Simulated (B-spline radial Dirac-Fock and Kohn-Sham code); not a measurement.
Calculated with a radial finite-basis atomic code, using Dirac-Fock (average of configuration) total-energy differences with a finite nucleus, the Breit interaction including its frequency dependence, and self-energy and vacuum-polarisation corrections. Electron correlation is not included.

Q: Identify the element and charge state from the binding energies below (tabulated ground configuration; the least bound level is included).

```
level  binding energy (eV)
   L1               1584.0
   L2               1415.3
   L3               1384.0
   M1                334.4
   M2                276.3
   M3                271.6
 M4,5                177.8
```

A: Ge⁷⁺: Z = 32 with 25 electrons, [Ar] 3d7.

Q: An atom or ion in its tabulated ground configuration has these computed binding energies (the last is its least bound level). Which is it?

```
level  binding energy (eV)
   L2              20626.4
   M1               5681.3
   M2               5320.5
   N6                670.3
   N7                660.3
   O2                532.4
 O4,5                372.7
```

A: Pa¹⁶⁺: Z = 91 with 75 electrons, [Xe] 4f14 5d7.

Q: Identify the element and charge state from the binding energies below (tabulated ground configuration; the least bound level is included).

```tsv
level	binding energy (eV)
1s	103204.2
2s	22721.9
2p1/2	22035.4
2p3/2	19281.9
3s	8640.4
3p1/2	8352.0
3d	7195.1
```

A: Rn⁶⁴⁺: Z = 86 with 22 electrons, [Ar] 3d4. The hydrogen-like estimate √(E/Ry) = 87.1 for the K level lies 1.1 above Z (screening lowers it, relativity raises it); the outermost level, at 7195.1 eV, fixes the charge.

Q: Identify the element and charge state from the binding energies below (tabulated ground configuration; the least bound level is included).

```csv
level,binding energy (eV)
M3,6993.1
N1,2849.6
O2,706.7
O3,533.6
O5,353.1
O7,164.8
"P4,5",106.7
```

A: Mt⁸⁺: Z = 109 with 101 electrons, [Rn] 5f14 6d1.

Q: Identify the element and charge state from the binding energies below (tabulated ground configuration; the least bound level is included).

```csv
level,binding energy (eV)
K,61119.8
L2,11325.4
L3,10352.9
M2,3713.5
M3,3496.9
N1,1840.9
"N2,3",1715.5
```

A: Tm³⁸⁺: Z = 69 with 31 electrons, [Ar] 3d10 4s2 4p1. The hydrogen-like estimate √(E/Ry) = 67.0 for the K level lies 2.0 below Z (screening lowers it, relativity raises it); the outermost level, at 1715.5 eV, fixes the charge.
